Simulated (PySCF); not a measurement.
C₇H₇, charge +1, singlet, at a GFN2-xTB geometry (a state made from the parent by changing its charge); LC-WPBE/STO-3G (PySCF).

Here is a job for PySCF.
```python
from pyscf import gto, scf, dft

mol = gto.M(
    atom='''
C     1.00775667   -0.50718919    0.64955833
C     1.57459594   -0.20790200   -0.44432636
C     0.28616887    0.67068807   -0.79474625
C    -0.86067672   -0.30333945   -1.09620792
C    -1.20690326   -0.89185840    0.03565808
C    -0.32488913   -0.28032693    1.14656518
C    -0.22362313    1.17909873    0.59808695
H     2.45556630   -0.34108755   -1.02824420
H     0.55776112    1.41929589   -1.53534718
H    -1.28266768   -0.41423195   -2.07663360
H    -1.95628694   -1.63288285    0.22907774
H    -0.58026956   -0.46558062    2.18081297
H     0.48561711    1.81115741    1.12981011
H    -1.19429584    1.66830475    0.53299621
''',
    basis='sto-3g',
    charge=1,
    verbose=4,
)

mf = dft.RKS(mol)
mf.xc = 'lc_wpbe'
mf.kernel()
mf.analyze()
```

Question: What does PySCF print? Leave out banner, timings and long lists.

Answer: 
```
PySCF version 2.14.0

[INPUT] verbose = 4
[INPUT] num. atoms = 14
[INPUT] num. electrons = 48
[INPUT] charge = 1
[INPUT] spin (= nelec alpha-beta = 2S) = 0
[INPUT] symmetry False subgroup None
[INPUT] Mole.unit = angstrom
[INPUT] Symbol           X                Y                Z      unit          X                Y                Z       unit  Magmom
[...]
nuclear repulsion = 280.748494577318
number of shells = 28
number of NR pGTOs = 126
number of NR cGTOs = 42
basis = sto-3g
ecp = {}

******** <class 'pyscf.dft.rks.RKS'> ********
method = RKS
initial guess = minao
damping factor = 0
level_shift factor = 0
DIIS = <class 'pyscf.scf.diis.CDIIS'>
diis_start_cycle = 1
diis_space = 8
diis_damp = 0
SCF conv_tol = 1e-09
SCF conv_tol_grad = None
SCF max_cycles = 50
direct_scf = True
direct_scf_tol = 1e-13
XC library pyscf.dft.libxc version 7.1.2
    S. Lehtola, C. Steigemann, M. J. T. Oliveira, and M. A. L. Marques,  SoftwareX 7, 1–5 (2018)
XC functionals = lc_wpbe
    O. A. Vydrov and G. E. Scuseria,  J. Chem. Phys. 125, 234109 (2006)
radial grids:
    Treutler-Ahlrichs [JCP 102, 346 (1995); DOI:10.1063/1.469408] (M4) radial grids

becke partition: Becke, JCP 88, 2547 (1988); DOI:10.1063/1.454033
pruning grids: <function nwchem_prune>
grids dens level: 3
symmetrized grids: False
atomic radii adjust function: <function treutler_atomic_radii_adjust>
small_rho_cutoff = 0
Set gradient conv threshold to 3.16228e-05
Initial guess from minao.
tot grids = 167488
init E= -269.337976730207
[...]
cycle= 1 E= -267.006286616793  delta_E= 2.33  |g|= 0.386  |ddm|= 5.12
[...]
cycle= 2 E= -267.049456103103  delta_E= -0.0432  |g|= 0.23  |ddm|= 0.788
[...]
cycle= 3 E= -267.063270051715  delta_E= -0.0138  |g|= 0.0808  |ddm|= 0.33
[...]
cycle= 4 E= -267.065163175686  delta_E= -0.00189  |g|= 0.0243  |ddm|= 0.113
[...]
cycle= 5 E= -267.06538590653  delta_E= -0.000223  |g|= 0.00663  |ddm|= 0.0391
[...]
cycle= 6 E= -267.06540584062  delta_E= -1.99e-05  |g|= 0.00219  |ddm|= 0.0109
[...]
cycle= 7 E= -267.065410792973  delta_E= -4.95e-06  |g|= 0.00115  |ddm|= 0.00644
[...]
cycle= 8 E= -267.06541209455  delta_E= -1.3e-06  |g|= 0.000312  |ddm|= 0.00368
[...]
cycle= 9 E= -267.065412294229  delta_E= -2e-07  |g|= 0.000156  |ddm|= 0.00151
[...]
cycle= 10 E= -267.06541235863  delta_E= -6.44e-08  |g|= 8.61e-05  |ddm|= 0.000872
[...]
cycle= 11 E= -267.065412400075  delta_E= -4.14e-08  |g|= 2.91e-05  |ddm|= 0.000764
[...]
cycle= 12 E= -267.065412402372  delta_E= -2.3e-09  |g|= 1.16e-05  |ddm|= 0.000219
[...]
cycle= 13 E= -267.065412402614  delta_E= -2.42e-10  |g|= 3.5e-06  |ddm|= 6.95e-05
[...]
Extra cycle  E= -267.065412402629  delta_E= -1.43e-11  |g|= 2.12e-06  |ddm|= 1.07e-05
converged SCF energy = -267.065412402629
**** SCF Summaries ****
Total Energy =                        -267.065412402628510
Nuclear Repulsion Energy =             280.748494577318013
One-electron Energy =                 -904.595616936679562
Two-electron Energy =                  356.781709956733039
Two-electron Coulomb Energy =          396.732886668678248
DFT Exchange-Correlation Energy =      -39.951176711945187
HOMO-LUMO gap [eV] =                     8.587471040085580
**** MO energy ****
[...]
 ** Mulliken pop on meta-lowdin orthogonal AOs  **
 ** Mulliken pop  **
 ** Mulliken atomic charges  **
charge of    0C =      0.28853
charge of    1C =     -0.01603
charge of    2C =      0.04592
charge of    3C =     -0.04007
charge of    4C =     -0.03364
charge of    5C =     -0.01506
charge of    6C =     -0.03714
charge of    7H =      0.16144
charge of    8H =      0.11619
charge of    9H =      0.10268
charge of   10H =      0.10356
charge of   11H =      0.12739
charge of   12H =      0.09200
charge of   13H =      0.10425

WARN: System has nonzero charge 1; the dipole moment is origin-dependent.
Location of origin: [0. 0. 0.]

Dipole moment(X, Y, Z, Debye):  1.97042,  0.01729,  0.37393
```
